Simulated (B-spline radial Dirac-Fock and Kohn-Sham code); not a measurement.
# Elastic scattering of 3 keV electrons by neutral plutonium

These are calculated numbers from a radial finite-basis atomic code; the model is relativistic (Dirac) partial waves in the static field of the Dirac-Fock atom with Furness-McCarthy exchange, without polarisation or absorption potentials.

```csv
θ (°),dσ/dΩ (Å²/sr),Sherman function
0,145,0.000
1,123,0.000
2,80.7,0.000
3,47.9,0.000
5,18.2,0.000
7,8.02,0.000
10,2.87,0.002
15,0.891,0.006
20,0.404,0.003
25,0.220,-0.011
30,0.134,-0.029
40,0.0623,-0.024
50,0.0370,0.069
60,0.0227,0.138
70,0.0133,0.037
80,0.00942,-0.238
90,0.0111,-0.237
100,0.0148,-0.043
110,0.0149,0.129
120,0.00891,0.323
130,0.00200,0.647
140,0.00523,-0.383
150,0.0269,-0.188
160,0.0633,-0.093
170,0.0983,-0.040
180,0.113,0.000
```

The total elastic cross section is 2.32 Å², the first transport cross section 0.266 Å² and the second, weighted with (3/2) sin²θ, 0.280 Å². The mean deflection is ⟨1 − cos θ⟩ = 0.115, and 4.8 % of the collisions scatter beyond 90°.

On this grid of angles the cross section has minima near 80°, 130°.
